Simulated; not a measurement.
Results of a calculation; reference values are marked as such.
Q: Valence configurations of Th2+ (all share [Rn]). Level of theory: Dirac Kohn-Sham, BLYP, spin-unpolarised, spherical densities, point nucleus; open shells are shared between the two j in proportion to 2j + 1 (a radial shooting solver on a logarithmic mesh with Libxc functionals). Order these by energy: 5f1.5 6d0.5; 5f1 7s1; 6d1 7s1; 5f0.5 6d1 7s0.5; 5f1 7p1; 5f1 6d1; 5f2; 6d1 7p1; 5f0.5 6d1.5; 5f0.5 6d1 7p0.5.

A: From the lowest, in eV above it: 5f1 7s1 0.000; 5f0.5 6d1 7s0.5 0.460; 5f1 6d1 0.616; 5f0.5 6d1.5 0.689; 5f1.5 6d0.5 0.946; 6d1 7s1 1.064; 5f2 1.631; 5f0.5 6d1 7p0.5 2.753; 5f1 7p1 4.583; 6d1 7p1 5.893. NIST lists [Rn] 5f1 6d1 as the ground configuration; this level of theory puts 5f1 7s1 lower, by 0.616 eV. The energies are those of spherical spin-averaged densities, not of single terms.

Timing: 10 timed runs behind this needed 0.28 to 0.32 s of wall time each (median 0.31 s), on one thread (processor not recorded).
